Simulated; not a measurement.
`[NH2][Sn][NH2]` + `CO[Si](C)(O)Br` → `[NH2][Sn][Br]` + `CO[Si](C)(N)O`  (redistribution)

Gas-phase electronic energies from the program, PBE0-D4/def2-TZVP geometries. CCSD(T)/CBS is the MP2 limit (def2-TZVPP, def2-QZVPP) plus CCSD(T) − MP2 in def2-TZVPP, frozen cores. Elements past krypton have def2 core potentials. For Br, Sn outer-core shells are correlated without core-valence functions, which leaves a few kJ/mol of doubt a bond. Scalar relativity is left out up to krypton. Each species was taken in one conformer, which may not be the lowest.

| level | ΔE (kcal/mol) |
| --- | --- |
| SCS-MP2/def2-TZVPP | -17.7 |
| MP2/CBS(def2) | -17.4 |

Task: What does CCSD(T)/CBS give? (Best estimate.)

Result: Computed: -18.2 kcal/mol. The listed levels differ from it by 0.5, 0.8 kcal/mol.

Largest T1 diagnostic among the species: 0.016.

In def2-TZVPP, CCSD(T) changes the Hartree–Fock value by +4.4 kcal/mol (the triples alone add +0.6 kcal/mol) and MP2 changes it by +5.2 kcal/mol. From PBE to PBE0 (25 % exact exchange), in def2-TZVPP and without D4, ΔE moves by −1.0 kcal/mol.

CCSD(T)/CBS has its own doubt, a few kJ/mol and more with outer-core shells, so smaller differences from it don't rank the levels.

Wall-clock times of runs on species here (5 to 15 atoms): PBE0-D4/def2-TZVPP single point (4 runs), 1.3 to 5.5 s each on 2 to 4 threads, plus one NVIDIA H100 GPU for 2 of the runs; PBE0-D4/def2-TZVP vibrational analysis (2 runs), 48 to 99 s each on 2 to 4 threads. They ran on AMD EPYC 7R13 or Arm Neoverse V1 (where recorded). Some hosts and some GPUs were shared, and the program was a development build.
